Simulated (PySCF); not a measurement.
**Calculated properties of `O=CC#CC1CCC1`**

C7H8O.
Numbering: `[O:1]=[CH:2][C:3]#[C:4][CH:5]1[CH2:6][CH2:7][CH2:8]1` (hydrogens: H9 on C2; H10 on C5; H11, H12 on C6; H13, H14 on C7; H15, H16 on C8)

Geometry (GFN2-xTB, Å), atoms numbered from 1 in this order:
```xyz
16
C7H8O angstrom
O      4.2654   -0.2485    0.1635
C      3.5210   -0.5319   -0.7391
C      2.1027   -0.4132   -0.7139
C      0.9002   -0.3111   -0.6946
C     -0.5264   -0.1737   -0.6277
C     -1.0476    1.2059   -0.1574
C     -1.9402    0.5056    0.8765
C     -1.2060   -0.8148    0.6062
H      3.8995   -0.9252   -1.7058
H     -0.9793   -0.4939   -1.5688
H     -1.5571    1.7922   -0.9186
H     -0.2634    1.8102    0.2934
H     -1.8706    0.8838    1.8935
H     -2.9873    0.4761    0.5823
H     -0.4890   -1.0723    1.3827
H     -1.8294   -1.6802    0.3938
```

Among its groups: aldehyde, alkyne and cyclobutane ring.

**GFN2-xTB geometry**

```yaml
Point_group_of_the_GFN2-xTB_geometry: Cs
Rotational_constants_A_B_C_of_the_GFN2-xTB_geometry: 6.416, 0.831, 0.830 GHz
```

**PBE0/def2-SVPD ground state and vertical TDDFT (core frozen in the response) (PySCF)**

```yaml
Dipole_moment: 4.29 D
HOMO_energy: -7.80 eV
LUMO_energy: -1.82 eV
HOMO–LUMO_gap: 5.98 eV
Lowest_singlet_excitation: 3.81 eV (325 nm, f = 0.000)
Strongest_line_among_the_6_lowest_singlet_transitions: S3 at 5.46 eV (227 nm, f = 0.250)
Lowest_triplet_excitation_Tamm–Dancoff: 3.20 eV
Static_isotropic_polarisability: 86.3 au
Electronic_spatial_extent_⟨r²⟩_about_the_centre_of_nuclear_charge: 1397 bohr²
```

**PBE0/pcSseg-1 ground state and GIAO shieldings, non-relativistic (PySCF)**

```yaml
Lowest_Hirshfeld_atomic_charge: -0.22 e on O1
Highest_Hirshfeld_atomic_charge: +0.12 e on C2
13C_chemical_shifts_computed_TMS_as_zero_by_class: 181.2 (C2), 110.2 (C4), 88.5 (C3), 28.9 (C6/C8), 23.5 (C5), 18.1 (C7) ppm
1H_chemical_shifts_computed_TMS_as_zero_by_class: 9.56 (H9), 3.22 (H10), 2.41 (H11/H16), 2.36 (H12/H15), 2.11 (H14), 2.05 (H13) ppm
Isotropic_shieldings_of_nuclei_other_than_C_and_H_by_class: -402 (O1) ppm
Mayer_bond_orders_between_heavy_atoms: O1–C2 1.96, C2–C3 1.13, C3–C4 2.29, C4–C5 1.04, C5–C6 0.98, C6–C7 1.05, C7–C8 1.05, C8–C5 0.98
```

Monoisotopic mass (most abundant isotopes): 108.0575 u.

The rotational constants make it an asymmetric top with κ = (2B − A − C)/(A − C) = -1.00, nearer the prolate limit (−1). The 6 singlets span 3.81 to 6.86 eV, and their oscillator strengths add up to 0.26. The polarisability is 12.80 Å³ as a volume (1 au = 0.148185 Å³), or 1.49 au for each of the 58 electrons. The largest Löwdin shares of the LUMO are 0.28 on C2, 0.27 on O1, 0.18 on C4 and 0.14 on C3. The largest Löwdin shares of the HOMO are 0.68 on O1, 0.16 on C2, 0.09 on H9 and 0.06 on C3. With B = h/(8π²I), that is 505.379 GHz u Å² over I, the principal moments of inertia are 78.8, 608.0 and 609.1 u Å² (most abundant isotopes); the inertial defect Ic − Ia − Ib is -77.7 u Å² (zero for a rigid planar frame, negative otherwise).

Isolated species at its GFN2-xTB geometry (one conformer only).

For the TDDFT job (PBE0/def2-SVPD), hardware: one thread of an Arm Neoverse V1, shared host with 32 logical CPUs at a one-minute load of 13. Cost: 45 s wall (grids of density and orbitals included), 0.88 GiB resident at most.
